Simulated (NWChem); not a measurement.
System: C3H7Cu; SMILES of its parts C=C.[CH3][Cu]

```xyz
11

Cu    -0.0063     0.2177     0.0002
C      0.0115     2.1227     0.0000
H     -1.0172     2.5174    -0.0257
H      0.5184     2.5599    -0.8719
H      0.4765     2.5626     0.8934
C      0.6990    -1.6201    -0.0001
C     -0.6830    -1.6347    -0.0001
H      1.2615    -1.7761    -0.9191
H      1.2616    -1.7767     0.9188
H     -1.2411    -1.8047     0.9192
H     -1.2411    -1.8041    -0.9195
```
Atoms are numbered in this order, from 1.

Results from NWChem. Pople sets run with spherical d functions. Medium grid unless said otherwise, to which SCAN and Minnesota functionals are sensitive. Coordinates come from a B3LYP/6-31G* (spherical d) optimisation. B3LYP is NWChem's, with the RPA form of VWN correlation. Total energies of different functionals are on different scales.

| level | energy (Ha) | highest occupied level (eV) | orbital gap (eV) | dipole (D) |
|---|---|---|---|---|
| B3LYP/6-31G* | -1758.7811 | -5.73 | 4.31 | 3.03 |
| PBE/6-31G* | -1758.3171 | -4.77 | 2.64 | 2.63 |
| M06-2X/6-31G* | -1758.5934 | -7.08 | 6.65 | 3.38 |
| PW6B95/6-31G* | -1759.7334 | -6.03 | 4.88 | 3.15 |
| N12/6-31G* | -1759.4800 | -4.52 | 2.57 | 2.92 |
| KT2/6-31G* | -1768.2034 | -4.87 | 2.68 | 2.73 |
| M06-L/6-31G* | -1758.6564 | -4.85 | 2.80 | 2.73 |
| LRC-wPBEh/6-31G* | -1758.3679 | -7.81 | 8.29 | 3.11 |
